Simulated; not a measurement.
The rutherfordium ion Rf2+, configuration [Rn] 5f14 7s2.

All-electron calculation, Dirac Kohn-Sham, exchange-only PBE, spin-unpolarised, spherical densities, finite nucleus; Fermi nuclear charge, rms radius 5.95 fm (estimated from 0.836 A^(1/3) + 0.57 fm). Program: a radial shooting solver on a logarithmic mesh with Libxc functionals.

Energy parts (eV):
part                   energy
total             -1053234.18
kinetic            1397417.78
electron-nucleus  -2817446.65
Hartree             383079.58
exchange            -16284.89

Orbitals (lengths in bohr, moments of r in powers of bohr; <r^-3> diverges for s and p1/2):
orbital  occ.  eigenvalue (eV)       <r^4>      <r^2>  <r^-3>  small-component weight
1s1/2       2        -157140.0   9.894e-08  0.0001814       -                1.71e-01
2s1/2       2        -30842.90  0.00001250   0.002613       -                4.13e-02
2p1/2       2        -29933.75   6.792e-06   0.001736       -                4.17e-02
2p3/2       4        -22741.96  0.00001646   0.002888   55710                3.32e-02
3s1/2       2        -8091.250   0.0004451    0.01705       -                1.44e-02
3p1/2       2        -7659.802   0.0003663    0.01506       -                1.44e-02
3p3/2       4        -5950.723   0.0006947    0.02105   14610                1.19e-02
3d3/2       4        -5273.810   0.0004254    0.01555    2631                1.18e-02
3d5/2       6        -4956.305   0.0005050    0.01710    1864                1.12e-02
4s1/2       2        -2216.445    0.008541    0.07727       -                5.48e-03
4p1/2       2        -2011.684    0.008392    0.07572       -                5.40e-03
4p3/2       4        -1539.652     0.01469     0.1007    4121                4.42e-03
4d3/2       4        -1218.152     0.01439    0.09712   715.5                4.20e-03
4d5/2       6        -1136.477     0.01660     0.1045   490.6                3.98e-03
4f5/2       6        -712.9023     0.01470    0.09258   129.6                3.63e-03
4f7/2       8        -689.6945     0.01572    0.09594   119.1                3.54e-03
5s1/2       2        -537.5771      0.1337     0.3097       -                1.96e-03
5p1/2       2        -450.5049      0.1512     0.3267       -                1.86e-03
5p3/2       4        -323.9651      0.2688     0.4350    1096                1.47e-03
5d3/2       4        -196.8408      0.3956     0.5147   165.8                1.24e-03
5d5/2       6        -178.3676      0.4660     0.5579   111.1                1.16e-03
5f5/2       6         -36.1226       2.075      1.029   17.55                6.93e-04
5f7/2       8         -33.1305       2.404      1.098   15.61                6.58e-04
6s1/2       2         -93.9609       3.053      1.459       -                4.92e-04
6p1/2       2         -66.7733       4.648      1.772       -                4.04e-04
6p3/2       4         -46.0657       10.12      2.597   165.2                2.74e-04
6d3/2       0         -18.0252       52.49      5.567   12.17                1.24e-04
6d5/2       0         -16.7245       66.25      6.262   7.642                1.09e-04
7s1/2       2         -19.4860       122.7      9.188       -                7.72e-05
7p1/2       0         -14.1042       247.7      12.99       -                5.43e-05
7p3/2       0         -11.6807       455.9      17.82   20.82                4.12e-05

The highest occupied level is 7s1/2 at -19.486 eV. The electron density at the nucleus is 1.719e+07 e/bohr^3.

Run on one thread of a shared host, so times are rough (Arm Neoverse N1): 0.29 s of CPU time, 0.29 s wall, 15 iterations on 2338 mesh points.
